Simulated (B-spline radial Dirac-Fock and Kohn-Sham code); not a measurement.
# Core and valence levels of Md⁹⁶⁺

System: the Md⁹⁶⁺ ion, [He] 2s2 2p1; nuclear rms radius 5.8921 fm (A = 258).

Input file task.json (cfg lists n, l and occupation; rrms is the nuclear radius in fm):

```json
{"items": [{
  "Z": 101,
  "q": 96,
  "cfg": [[1, 0, 2], [2, 0, 2], [2, 1, 1]],
  "A": 258,
  "rrms": 5.8921,
  "do": ["binding"]
}]}
```

Run with: `python xray_run.py task.json out`

Calculated with an atomic code on a B-spline grid, using relaxed Dirac-Fock hole states (ΔSCF) with Breit and QED corrections and a finite nucleus. The model has no electron correlation. Energies are counted from the vacuum level.

All terms are in eV, carry their sign (relaxation lowers the binding energy) and add up to the binding energy; ⟨r⟩ is the mean radius of the orbital in the initial state.

| subshell | −ε (Koopmans) | relaxation | Breit | self-energy | vacuum polarisation | binding energy | ⟨r⟩ (bohr) |
| --- | --- | --- | --- | --- | --- | --- | --- |
| K (1s) | 160668.7 | -12.13 | -526.69 | -511.98 | 147.98 | 159765.9 | 0.012 |
| L1 (2s) | 40638.5 | -1.02 | -64.71 | -96.12 | 27.13 | 40503.8 | 0.047 |
| L2,3 (2p) | 35844.0 | -0.93 | -56.35 | -13.05 | 1.50 | 35775.2 | 0.048 |

For the deepest level, K (1s), the Breit terms make up -0.330 % of the binding energy, QED -0.228 % and orbital relaxation -0.008 %.

Going to the tabulated ground configuration of the next ion removes an electron from L2,3 (2p), computed at 35775.2 eV. NIST lists 40100 ± 400 eV as the ionisation energy of this species (theoretical), +4324.81 eV from the computed value. Where a p, d or f shell is open in either ion the computed value averages over both j values and all terms, while the table refers to the lowest levels; that difference holds spin-orbit splitting (largest in heavy or highly charged ions), term energies where several electrons share open shells, and correlation, and it can reach 10 % or more.
